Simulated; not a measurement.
Consider the substitution at a C–Cl bond: `O=C(Cl)C(F)(F)F` + CH₃OH → `COC(=O)C(F)(F)F` + HCl.

Computed with an electronic-structure code on PBE0-D4/def2-TZVP structures; ΔE is electronic, products minus reactants. CCSD(T)/CBS is the MP2 limit (def2-TZVPP, def2-QZVPP) plus CCSD(T) − MP2 in def2-TZVPP, frozen cores. This one scheme is used for every species. DFT in def2-TZVPP.

```json
{"level": "BLYP-D4", "ΔE (kJ/mol)": "-59.4"}
{"level": "B2PLYP", "ΔE (kJ/mol)": "-68.5"}
```

Q: What does CCSD(T)/CBS give? (Best estimate.)

A: The calculation gave: -68.2 kJ/mol. The listed levels differ from it by 8.8, -0.3 kJ/mol.

Largest T1 diagnostic among the species: 0.014.

Leaving LDA and LC-ωPBE aside and taking each functional with its dispersion term where it has one, the values, not all of them listed here, spread over 19.8 kJ/mol, from BHLYP-D4 to revPBE-D4. LDA lies −13.9 kJ/mol from PBE without D4. In def2-TZVPP, CCSD(T) changes the Hartree–Fock value by +13.8 kJ/mol (the triples alone add +2.5 kJ/mol) and MP2 changes it by +17.3 kJ/mol.

CCSD(T)/CBS has its own doubt, a few kJ/mol and more with outer-core shells, so smaller differences from it don't rank the levels.

Wall-clock times of runs on species here: PBE0-D4/def2-TZVP vibrational analysis (4 runs), 1.5 to 96 s each. They ran on 2 threads of AMD EPYC 7R13 (where recorded), plus one NVIDIA H100 GPU for 2 of the runs. Some shared hosts and GPUs; development build.
